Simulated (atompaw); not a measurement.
## PBE PAW (atompaw) dataset for neptunium (Np), scalar-relativistic all-electron reference.

Np, PAW, made with atompaw 4.2.0.5 (PBE, scalar-relativistic). Core [Xe] 4f14 5d10, reference 5f4 6s2 6p6 6d1 7s1.5 7p0.5. Waves: 6s (bound): rc 2.30 bohr; 7s (bound): rc 2.30 bohr; 6p (bound): rc 2.10 bohr; 7p (bound): rc 3.00 bohr; 6d (bound): rc 3.00 bohr; 6d channel at 0.3 Ry: rc 3.00 bohr; 5f (bound): rc 3.00 bohr; 5f channel at 4.3 Ry: rc 3.00 bohr. Local part: troulliermartins scheme with l = 4 at 0 Ry, radius 2.90 bohr. Core correction: smooth core density matched at 1.80 bohr. Augmentation charge: sinc compensation charge, radius 2.15 bohr; PAW radius 3.00 bohr; waves and projectors: custom rrkj gramschmidtortho.

Poles of the logarithmic derivatives, all-electron (AE) and pseudo (PS). s: poles at -3.7, 2.3 (AE) and -3.7, 1.9, 4.6 (PS) Ry. p: poles at -1.6, 4.1 (AE) and -1.6, 3.7 (PS) Ry. d: poles at 0.8 (AE) and 0.8 (PS) Ry. f: poles at -0.3, 3.8 (AE) and -0.3, 3.8 (PS) Ry. Test radius 3.02 bohr.

- Cutoffs needed: 18 Ry and 30 Ry (the cutoffs (Ry, on a coarse ladder) from which the occupation-weighted sum of valence levels, in a spherical-Bessel basis at the reference potential, stays within 10 and 1 mRy of its value at 400 Ry)
- Ghost test: no extra level below or beside the all-electron valence levels (s, p, d, f tested) (spherical-Bessel basis up to 400 Ry, 20 bohr box)
- Lowest eigenvalue of the overlap operator: 0.09 (p channel)
- Overlap eigenvalues printed by atompaw (projector basis): 0.0478, 0.118, 0.154, 0.389, 2.85, 4.7, 9.46, 1.66e+03
- Share of each valence orbital outside the PAW sphere: 6s 0 %, 7s 75 %, 6p 4 %, 7p 95 %, 6d 46 %, 5f 3 %

Run time: the atompaw run behind this took 10 s (wall time) on one thread (processor not recorded).
